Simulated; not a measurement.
Input:

Input:
```yaml
crystal:
  periodic: [false, false, false]
  atoms:
    - {symbol: C, position_ang: [1.94648363, -0.21094909, 0.05212896]}
    - {symbol: C, position_ang: [0.59340743, -0.44803454, -0.30404180]}
    - {symbol: O, position_ang: [0.24700570, -1.33937389, -1.08778195]}
    - {symbol: C, position_ang: [-0.47635748, 0.46391506, 0.33099350]}
    - {symbol: O, position_ang: [-0.14710893, 1.33797494, 1.09831740]}
    - {symbol: C, position_ang: [-1.89632517, 0.18760559, -0.06571630]}
    - {symbol: H, position_ang: [2.71451270, -0.83692188, -0.37981553]}
    - {symbol: H, position_ang: [2.20490600, 0.57919755, 0.74119285]}
    - {symbol: H, position_ang: [-2.00287915, 0.27036074, -1.14923705]}
    - {symbol: H, position_ang: [-2.15917266, -0.84208561, 0.18501585]}
    - {symbol: H, position_ang: [-2.55979157, 0.88541867, 0.43837414]}
basis:
  gaussian:
    orbitals: 6-31G*
hamiltonian:
  xc: {name: PBE0}
magnetization: {spin_polarized: true, initial_magnetization: 1}
```

Task: Which total energy does the run end on?

Result: -305.47165 Eh (PBE0/6-31G*).
